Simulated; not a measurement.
Sg, configuration [Rn] 5f14 6d4 7s2. Calculated with a radial shooting solver on a logarithmic mesh with Libxc functionals: scalar-relativistic Kohn-Sham, r2SCAN, spin-polarised, spherical densities, finite nucleus; open shells are filled with parallel spins first (spin-orbit coupling, left out, can overturn this in heavy ions); meta-GGA in the generalised Kohn-Sham scheme; Fermi nuclear charge, rms radius 5.97 fm (estimated from 0.836 A^(1/3) + 0.57 fm); hard spherical wall at 1.5 bohr.

Local quantities along the radius. ELF = 1/(1 + alpha^2) is the electron localisation function; alpha = (tau - tau_W)/tau_unif compares the Pauli kinetic energy density with that of the uniform gas (summed over spins); -r V(r) is the screened charge that the Kohn-Sham potential of spin up presents (atomic units); r v_xc is r times the local exchange-correlation potential of spin up (hartree bohr, multiplicative part alone). tau is taken from the large components.

r (bohr)	ELF	alpha	-r V(r)	r v_xc
0.0008951	1.000	0.01739	105.3	-0.2097
0.001156	1.000	0.02096	105.1	-0.2400
0.001494	0.999	0.02609	104.8	-0.2759
0.001929	0.999	0.03374	104.5	-0.3174
0.002492	0.998	0.04578	104.0	-0.3645
0.003219	0.996	0.06589	103.4	-0.4165
0.004159	0.990	0.1018	102.7	-0.4734
0.005372	0.972	0.1709	101.7	-0.5356
0.006939	0.911	0.3116	100.6	-0.6006
0.008964	0.737	0.5977	99.16	-0.6161
0.01158	0.466	1.071	97.29	-0.5437
0.01496	0.335	1.410	95.18	-0.6300
0.01932	0.430	1.151	92.60	-0.7191
0.02496	0.649	0.7353	89.58	-0.9219
0.03224	0.752	0.5740	85.89	-1.042
0.04165	0.653	0.7289	81.53	-1.080
0.0538	0.395	1.238	76.43	-1.020
0.06949	0.403	1.218	70.74	-1.125
0.08977	0.653	0.7291	64.55	-1.463
0.116	0.653	0.7296	57.57	-1.513
0.1498	0.357	1.342	49.96	-1.288
0.1935	0.475	1.050	42.47	-1.610
0.2499	0.703	0.6502	34.90	-1.900
0.3229	0.512	0.9762	27.36	-1.592
0.4171	0.327	1.434	20.40	-1.356
0.5387	0.566	0.8758	14.43	-1.824
0.6959	0.532	0.9372	8.707	-1.735
0.8989	0.487	1.027	4.499	-1.796
1.161	0.709	0.6405	2.381	-2.021

On this mesh the ELF has minima near r = 0.015, 0.061, 0.17, 0.42, 0.90 bohr, which separate the shells, and maxima near 0.032 (0.75), 0.10 (0.70), 0.25 (0.70), 0.61 (0.57), 1.2 (0.71).

Cost: the calculation behind this took 0.39 s of wall time on one thread (processor not recorded).
